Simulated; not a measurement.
Name a neutral molecule of B, C, Si, Zn and H with HOMO energy (PBE/def2-TZVPP) between -7.15 and -6.85 eV and size of the dipole moment (PBE/def2-TZVPP) between 1.20 and 1.50 D (PBE0-D4/def2-TZVP geometry).

`B[CH]([SiH3])[ZnH]` (-6.88 eV, 1.29 D). Other molecules can fit too; these were computed, each in one conformer that needn't be the lowest.

Wall times of runs on this molecule (11 atoms): PBE0-D4/def2-TZVPP single point, 3.4 s; PBE0-D4/def2-TZVP relaxation, 39 s. They ran on 4 threads of Arm Neoverse V2. The hosts were shared with other jobs. The program was a development build.
